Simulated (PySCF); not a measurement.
Geometry:
```csv
atom,x (Å),y (Å),z (Å)
Ru1,-0.123,0.426,-0.907
C2,0.101,-0.821,1.007
C3,-0.014,-2.301,0.928
C4,1.285,-0.062,0.778
C5,0.936,1.334,0.788
C6,-0.463,1.430,1.015
C7,-0.984,0.095,1.143
H8,-0.233,-2.554,-0.127
H9,-0.832,-2.673,1.559
H10,0.924,-2.791,1.222
H11,2.282,-0.478,0.640
H12,1.628,2.168,0.684
H13,-1.034,2.353,1.116
H14,-2.021,-0.175,1.336
C15,1.069,1.008,-2.216
O16,1.833,1.396,-2.975
C17,-1.557,1.217,-1.794
O18,-2.449,1.739,-2.287
F19,-0.411,-1.318,-1.827
```

Geometry: PBE0-D3(BJ)/def2-SVP; GIAO shifts from PySCF, gas phase, scalar relativity only through the core potential, averaged over equivalent atoms.

At PBE0/pcSseg-1 (def2-TZVP on Ru) (262 basis functions, 4.7 min wall time on 1 thread of an Intel Xeon, shared host):
| atoms | δ (ppm) |
| --- | --- |
| C15/C17 | 224.5 |
| C2 | 135.6 |
| C4/C7 | 85.0 |
| C5/C6 | 83.9 |
| C3 | 12.2 |
| H11/H14 | 4.79 |
| H12/H13 | 4.42 |
| H8/H9/H10 | 1.82 |
| O16/O18 | 419.7 |
| F19 | -551.3 |

Shifts are taken against calculated references (same method and geometry level): TMS for ¹³C (σ = 184.41 ppm), ¹H (σ = 31.27 ppm); ¹⁷O (σ = 334.56 ppm) against H2O; CFCl3 for ¹⁹F (σ = 177.25 ppm).

Problem. Predict the values at KT2/pcSseg-1 (def2-TZVP on Ru) on the same geometry.

Solution. 
```tsv
atoms	δ at KT2/pcSseg-1 (def2-TZVP on Ru)	change
C15/C17	197.7	-26.8
C2	125.9	-9.7
C4/C7	80.5	-4.5
C5/C6	78.7	-5.2
C3	12.5	+0.3
H11/H14	4.69	-0.10
H12/H13	4.46	+0.04
H8/H9/H10	1.78	-0.04
O16/O18	394.0	-25.7
F19	-481.6	+69.7
```

Chemical shifts δ = σref − σ; TMS for ¹³C (183.22 ppm), ¹H (31.18 ppm); ¹⁷O (330.66 ppm) vs H2O; CFCl3 for ¹⁹F (138.57 ppm), all at this level.

The largest change is at F19 (fluorine bonded to Ru). Cost: 262 basis functions, 5.2 min wall time on 1 thread of an Intel Xeon, shared host. The order of the carbon signals is the same at both levels.

Ru is described by an effective core potential, so it has no shielding of its own here; spin–orbit effects on the atoms bonded to it, which can be large, are absent, and the values of these neighbours are rough. Unscaled 19F shifts against computed CFCl3 carry errors that often reach 10 to 50 ppm. Unscaled 17O shifts of doubly bonded oxygen tend to come out too high, by tens of ppm or more. Experimental scales use liquid or dissolved standards, which lie at an offset from isolated H2O (liquid H2O: subtract about 36 ppm).
